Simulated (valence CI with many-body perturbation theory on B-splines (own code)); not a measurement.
**Md LXXI: magnetic and hyperfine properties of the levels**

Calculated by valence CI with perturbative core correlation (CI+MBPT): three valence electrons over a frozen Dirac-Fock core [Ar] 3d10, radial functions for each j: 11 s, 11 p, 10 d, 8 f, 5 g, 2 h, with the one-electron correlation potential Σ1 (screened to all orders), the two-electron term Σ2, the three-electron term Σ3, Breit, model QED; selected single and double excitations, second order for the rest, scaled by the run's own slope (own B-spline code, finite nucleus).

The last digits are not significant, and no measured levels were compared; by estimate large intervals hold to a few tenths of a per cent, small ones and those within an open d or f shell to about a per cent.

A/g_I is the dipole constant over the nuclear g factor μ/I (μ in nuclear magnetons, uniformly magnetised nucleus), B/Q the quadrupole constant per barn. Both hold the static response of the core; the bare values leave it out. Large factors of s and p1/2 electrons are usually good to 5 to 10 %; those of open d and f shells near neutrality can be off by tens of per cent, and small factors of p3/2, d and f electrons come from cancelling terms and can be off by a factor of two or in sign, in half-filled shells by more. B is blank for J = 1/2, where it vanishes, and for nearly pure S terms. Energies count from the lowest level.

Levels are named by their leading jj configuration (3d3/2^4 stands for four electrons in 3d with j = 3/2), which in mixed levels can hold well under half, so a name can repeat and another be missing. Letters in brackets count levels of one name in rising energy.

```tsv
Level	E (× 10³ cm⁻¹)	g	A/g_I (MHz)	A/g_I bare	B/Q (MHz/b)	B/Q bare
(4s^2 4p1/2) J=1/2	0.00	0.649	3810000	3720000		
(4s 4p1/2^2) J=1/2	1422.6	2.046	1.00e+07	9780000		
(4s^2 4p3/2) J=3/2	4271.3	1.323	207000	199000	463000	452000
(4s 4p1/2 4p3/2) J=3/2 [a]	5510.4	1.620	1990000	1930000	378000	370000
(4s 4p1/2 4p3/2) J=5/2	5622.7	1.329	2880000	2810000	408000	398000
(4s 4p1/2 4p3/2) J=3/2 [b]	5765.1	1.011	251000	244000	222000	217000
(4s 4p1/2 4p3/2) J=1/2	5787.6	1.296	-4250000	-4140000		
(4s^2 4d3/2) J=3/2	6399.3	0.799	76900	78200	88300	87600
(4p1/2^2 4p3/2) J=3/2	7178.7	1.309	242000	234000	435000	426000
(4s^2 4d5/2) J=5/2	7212.0	1.192	59900	60200	84900	83600
(4s 4p1/2 4d3/2) J=3/2 [a]	7529.7	0.512	-809000	-787000	85200	84200
(4s 4p1/2 4d3/2) J=5/2	7637.8	1.013	2820000	2750000	58500	58500
(4s 4p1/2 4d3/2) J=1/2	7801.2	0.421	-4440000	-4320000		
(4s 4p1/2 4d3/2) J=3/2 [b]	7834.6	1.242	2720000	2650000	57600	56800
(4s 4p1/2 4d5/2) J=5/2 [a]	8465.9	1.356	902000	882000	82100	80700
(4s 4p1/2 4d5/2) J=7/2	8553.6	1.231	1990000	1940000	41000	40700
(4s 4p1/2 4d5/2) J=5/2 [b]	8626.9	1.032	-11600	-8480	86300	84800
(4s 4p1/2 4d5/2) J=3/2	8646.0	1.116	-2620000	-2550000	43000	42400
(4p1/2^2 4d3/2) J=3/2	9157.5	0.782	105000	103000	86200	85500
(4s^2 4f5/2) J=5/2	9360.4	0.848	16700	19100	28600	25900
(4s^2 4f7/2) J=7/2	9628.9	1.135	32400	33300	29500	25100
(4s 4p3/2^2) J=5/2	9840.5	1.444	2180000	2120000	59100	57800
(4s 4p3/2^2) J=1/2	10053	1.956	1.01e+07	9820000		
(4p1/2^2 4d5/2) J=5/2	10077	1.187	209	4380	70800	69700
(4s 4p3/2^2) J=3/2	10090	1.190	-1760000	-1720000	-48300	-47300
(4s 4p1/2 4f5/2) J=5/2 [a]	10602	0.700	-583000	-566000	25900	23300
(4s 4p1/2 4f5/2) J=7/2	10693	0.992	1960000	1910000	-8700	-10500
(4s 4p1/2 4f5/2) J=5/2 [b]	10751	1.061	1360000	1330000	49200	46600
(4s 4p1/2 4f5/2) J=3/2	10757	0.648	-2730000	-2650000	2170	984
(4s 4p1/2 4f7/2) J=7/2 [a]	10890	1.220	446000	438000	21700	17400
(4s 4p1/2 4f7/2) J=9/2	10984	1.179	1550000	1510000	-20500	-23800
(4s 4p1/2 4f7/2) J=7/2 [b]	11014	1.052	52900	54000	56500	51900
(4s 4p1/2 4f7/2) J=5/2	11034	1.064	-1870000	-1820000	1800	-1040
(4p1/2 4p3/2^2) J=3/2	11394	1.446	-477000	-467000	15200	14900
(4p1/2 4p3/2^2) J=5/2	11409	1.181	982000	955000	13300	13100
(4p1/2 4p3/2^2) J=1/2	11512	0.655	3850000	3750000		
(4s 4p3/2 4d3/2) J=3/2 [a]	11909	1.274	1060000	1030000	-1070	-1790
(4s 4p3/2 4d3/2) J=1/2 [a]	11911	2.213	4710000	4580000		
(4s 4p3/2 4d3/2) J=5/2 [a]	11917	1.223	1370000	1330000	189000	184000
(4s 4p3/2 4d3/2) J=7/2	11966	1.213	1560000	1520000	524000	513000
```

The run behind this took 3 min of wall time on one thread of Arm Neoverse N1. The host was shared with other jobs, which can slow a run.
